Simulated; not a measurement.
Saddle search on CH8BNSi, singlet by partitioned rational-function steps on PBE0-D4/def2-TZVP gradients, from this start:

B1  (-0.709, -0.583, -0.053)
Si2  (0.566, 0.050, 1.283)
N3  (0.453, 0.027, -0.488)
H4  (2.895, 2.359, -0.387)
C5  (-2.000, -1.213, -0.654)
H6  (1.706, -0.741, 1.843)
H7  (2.645, 2.487, 0.320)
H8  (0.582, 1.416, 1.892)
H9  (0.890, 0.275, -1.371)
H10  (-2.844, -0.518, -0.507)
H11  (-2.276, -2.148, -0.143)
H12  (-1.909, -1.410, -1.734)
(Å)

```
step  energy less the last (meV)  largest force (eV/Å)  curvature followed (eV/Å²)
   1                        22.1                 0.467                       -3.96
   2                         8.1                 0.254                       -4.12
   3                         6.8                 0.047                       -4.16
   4                         6.3                 0.138                       -4.16
   5                         6.0                 0.164                       -4.15
   6                         5.1                 0.142                       -4.15
   7                         4.9                 0.190                       -4.16
   8                         3.9                 0.172                       -4.19
   9                         3.3                 0.089                       -4.33
  10                         3.0                 0.110                       -4.51
  11                         2.7                 0.043                       -4.52
  12                         2.5                 0.064                       -4.52
  13                         2.3                 0.031                       -4.51
  14                         2.4                 0.093                       -4.51
  15                         2.4                 0.130                       -4.51
  16                         2.4                 0.126                       -4.51
  17                         2.2                 0.082                       -4.50
  18                         2.0                 0.044                       -4.50
  19                         1.9                 0.039                       -4.50
  20                         2.0                 0.112                       -4.49
  21                         1.6                 0.041                       -4.49
  22                         1.7                 0.062                       -4.51
  23                         1.5                 0.066                       -4.55
  24                         1.6                 0.087                       -4.62
  25                         1.3                 0.072                       -4.75
  26                         1.1                 0.075                       -4.87
  27                         0.9                 0.029                       -4.89
  28                         0.9                 0.067                       -4.89
  29                         0.5                 0.025                       -4.90
  30                         0.4                 0.049                       -4.90
  31                         0.2                 0.038                       -4.90
  32                         0.2                 0.029                       -4.90
  33                         0.1                 0.051                       -4.90
  34                         0.1                 0.056                       -4.90
  35                         0.1                 0.060                       -4.91
  36                         0.0                 0.045                       -4.91
  37                         0.0                 0.023                       -4.91
  38                         0.0                 0.009                       -4.64
```

The search ended at:

B1  (-0.751, -0.526, -0.004)
Si2  (0.428, 0.115, 1.399)
N3  (0.371, 0.200, -0.353)
H4  (3.205, 2.173, -0.617)
C5  (-1.947, -1.234, -0.694)
H6  (1.595, -0.621, 1.954)
H7  (2.744, 2.201, -0.030)
H8  (0.315, 1.427, 2.091)
H9  (0.815, 0.534, -1.196)
H10  (-2.895, -0.849, -0.306)
H11  (-1.936, -2.303, -0.462)
H12  (-1.944, -1.117, -1.781)
(Å)

The run behind this (12 atoms in its input) took 2.4 min (wall time) on 4 threads of Intel Xeon at 2.5 GHz. Command: `dft run in.yaml --threads 4 --pin off --events-out ev --progress --plain --max-ram 9574MiB`. The host was shared, so the time is rough. The program was a development build.
